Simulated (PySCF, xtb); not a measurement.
trans-1,3,3,3-tetrafluoropropene (C3H2F4), SMILES F/C=C/C(F)(F)F. Atoms are numbered in the order given.

```xyz
9

F      0.1612    -2.8433     0.0000
C     -0.2844    -1.5938     0.0000
C      0.5423    -0.5540     0.0000
C      0.0330     0.8517     0.0000
F      0.4634     1.5245    -1.0784
F      0.4634     1.5245     1.0784
F     -1.3096     0.9039     0.0000
H     -1.3765    -1.5230     0.0000
H      1.6267    -0.6874     0.0000
```
Charge 0, spin multiplicity 1.

Geometry: ωB97X-D3(BJ)/def2-SVP.

The numbers are results of C-PCM-M06-2X/def2-SVP (PySCF), not measurements.

The values are the electrostatic part of the solvation free energy, E(continuum) − E(gas) at the gas-phase geometry, in a cavity of scaled van der Waals radii (PySCF's table); cavitation and dispersion terms are not included. In vacuum the orbital gap is 10.23 eV. The dipole moment in vacuum is 1.18 D.

Task: Estimate the values in water (ε = 78.36), benzene (ε = 2.27), methanol (ε = 32.61). (An estimate is asked for; the answer gives what the named calculation found.)

Result: 
| solvent | ε | ΔG(elec) (kcal/mol) | dipole (D) | gap (eV) |
|---|---|---|---|---|
| water | 78.36 | -3.1 | 1.37 | 10.26 |
| benzene | 2.27 | -1.7 | 1.28 | 10.24 |
| methanol | 32.61 | -3.1 | 1.36 | 10.26 |

For comparison, GFN2-xTB/ALPB(water) (xtb, at the GFN2-xTB geometry, all terms of that model) gives -1.4 kcal/mol.
